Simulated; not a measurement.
Ideal-gas functions of ClH₃OSn, SMILES `[OH][SnH2][Cl]` at 298.15 K and 1 bar, from a frequency run at PBE0-D4/def2-TZVP.

Molar mass 173.19 g/mol, point group C1 (symmetry number 1), electronic degeneracy 1, moments of inertia 54.575, 179.881, 224.986 u Å². Harmonic wavenumbers (cm⁻¹, unscaled): 121, 186, 371, 430, 508, 623, 651, 677, 863, 1965, 2005, 3893.

Use S(trans) = R[1.5 ln M + 2.5 ln T − 1.1517]; rotational temperatures θ = 24.2544 K / I; S(rot) = R[ln(√π/σ · √(T³/θAθBθC)) + 1.5]; for each mode x = 1.438777 ν̃/T, S = R[x/(eˣ − 1) − ln(1 − e⁻ˣ)] and H = RT x/(eˣ − 1); 1 cm⁻¹ = 0.0119627 kJ/mol; R = 8.31446 J/(mol·K).

Task: By hand: the entropy, in J/(mol·K).

Result: Translation 173.1. Rotation: θ = 0.4444, 0.1348, 0.1078 K, giving 109.3. Vibration, mode by mode: 12.90, 9.49, 4.50, 3.59, 2.67, 1.72, 1.55, 1.40, 0.68, 0.01, 0.01, 0.00, in all 38.5. Electronic 0.0. Sum 320.9 J/(mol·K).

Task: By hand: H − E and G − E in kJ/mol, counted from the electronic energy.

Result: Zero-point energy ½ × 12293 × 0.0119627 = 73.5; thermal vibration 6.8; translation, rotation and pV give 4 RT = 9.9. H − E = 90.2 kJ/mol, and G − E = 90.2 − 298.15 × 320.9/1000 = -5.5 kJ/mol.

Vibration gives 12 % of the entropy, 12.9 J/(mol·K) of it from the mode under 150 cm⁻¹: soft modes count most, and the harmonic formula is weakest for them. The sum counts one conformer and one mirror image; others add a mixing term.

Wall-clock times of runs on this molecule (6 atoms): PBE0-D4/def2-TZVP relaxation, 21 s; PBE0-D4/def2-TZVP vibrational analysis, 67 s. They ran on 2 threads (processor not recorded). The program was a development build.
